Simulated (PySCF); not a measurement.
# 19F chemical shifts

Calculated, not measured (PySCF 2.14.0 with density-fitted response routines): GFN2-xTB structure, NMR shieldings at PBE0/pcSseg-1/GIAO. Equivalent nuclei averaged, a single conformation, isolated molecule, no relativistic terms.

Shieldings were converted by a linear fit to measured shifts: 19F (scatter 6.0 ppm rms, 7.0 ppm with the 5 outliers that the fit left out vs CFCl3, solution or neat liquid, with a term for F on sp3 carbon). Occasional misses reach two or three times the rms, and more in compound classes unlike the fitted ones.

(1) Give the 19F shifts of `N#CC1=C[C@@H]2C=C[C@@]3(F)[C@@H]2[C@@H]13`, `CCC[C@@H](C)F`.

(2) Match the shifts -76.8, -135.3, -183.8, -212.7 ppm to `CCC[C@@H](C)F`, `CC[C@@H](CF)[SiH2]P`, `CCCc1c(C)csc1F`, `O=C1OC[C@@H](C(F)(F)F)OC1=O`.

## Answers

(1) 
| compound | environment | δ (ppm) |
| --- | --- | --- |
| N#CC1=C[C@@H]2C=C[C@@]3(F)[C@@H]2[C@@H]13 | fluorine on an sp3 carbon | -183.2 |
| CCC[C@@H](C)F | fluorine on an sp3 carbon | -183.8 |

(2) -76.8: O=C1OC[C@@H](C(F)(F)F)OC1=O (fluorine of a CF3 group); -135.3: CCCc1c(C)csc1F (aryl fluorine); -183.8: CCC[C@@H](C)F (fluorine on an sp3 carbon); -212.7: CC[C@@H](CF)[SiH2]P (fluorine on an sp3 carbon).

Cost: 6 timed runs behind this (PBE0/pcSseg-1 NMR shielding; inputs of 15 to 21 atoms) needed 16 s to 1.9 min of wall time each (median 44 s), on one thread of AMD EPYC 7R13 or Arm Neoverse N1 (where recorded). Some hosts were shared with other jobs, which can slow a run.
